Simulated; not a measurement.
Results of a calculation; reference values are marked as such.
No56+, configuration [Kr] 4d10. Level of theory: scalar-relativistic Kohn-Sham, PBE, spin-polarised, spherical densities, point nucleus (a radial shooting solver on a logarithmic mesh with Libxc functionals). Some entries of the table are withheld. Estimate them.

orbital,occ.,eigenvalue (hartree),<1/r> (bohr^-1),r(max) (bohr)
1s,2,-5638.094,151.4,0.006595
2s,2,(1),35.68,0.04072
2p,6,(2),27.63,0.03613
3s,2,-387.1422,13.06,(3)
3p,6,-326.3956,10.86,0.1216
3d,10,-283.4126,9.920,0.09990
4s,2,-171.9164,6.095,0.2497
4p,6,-150.3932,5.273,0.2686
4d,10,(4),4.853,0.2656
5s,0,-95.87100,3.394,0.4559
5p,0,-86.47556,3.031,0.4910

Answer. 
(1) 2s eigenvalue (hartree): -1185.502
(2) 2p eigenvalue (hartree): -962.7286
(3) 3s r(max) (bohr): 0.1160
(4) 4d eigenvalue (hartree): -133.4358

The run behind this took 0.49 s (wall time) on one thread (processor not recorded).
